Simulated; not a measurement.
Results of a calculation; reference values are marked as such.
Dispersion coefficients C6 (hartree bohr^6) between ground-configuration atoms and ions, from the Casimir-Polder integral (3/pi) of alpha_A(iw) alpha_B(iw). Level of theory: scalar-relativistic Kohn-Sham, LB94 model potential, spin-polarised, spherical densities, finite nucleus; open shells are filled with parallel spins first (spin-orbit coupling, left out, can overturn this in heavy ions); Fermi nuclear charge, rms radius of each element as measured or else 0.836 A^(1/3) + 0.57 fm (a radial shooting solver on a logarithmic mesh with Libxc functionals). Response by self-consistent Sternheimer equations with the Hartree and adiabatic LDA kernel, the relativistic mass of each level held fixed and spin-orbit coupling left out. For heavy and open-shell atoms this level of theory can miss by tens of per cent.

C6     Ca2+     Tb   Kr2+     Zr   Cu2+      F
Ca2+  11.34
Tb    91.87   1602
Kr2+  19.92  183.4  36.07
Zr    82.43   1357  163.9   1158
Cu2+  9.184  73.94  16.00  66.07  7.571
F     10.19  89.97  18.21  80.41  8.229  9.256

Static polarisabilities (bohr^3): Ca2+ ([Ar]) 3.392, Tb ([Xe] 4f9 6s2) 119.4, Kr2+ ([Ar] 3d10 4s2 4p4) 7.340, Zr ([Kr] 4d2 5s2) 92.44, Cu2+ ([Ar] 3d9) 2.768, F ([He] 2s2 2p5) 3.543. The combination rule 2 Ca Cb / ((alpha_b/alpha_a) Ca + (alpha_a/alpha_b) Cb) gives 66.68 for Tb-Cu2+, against 73.94 from the integral.

Cost: 6 timed runs behind this needed 0.6 to 3.4 s of wall time each (median 1.5 s), on one thread (processor not recorded).
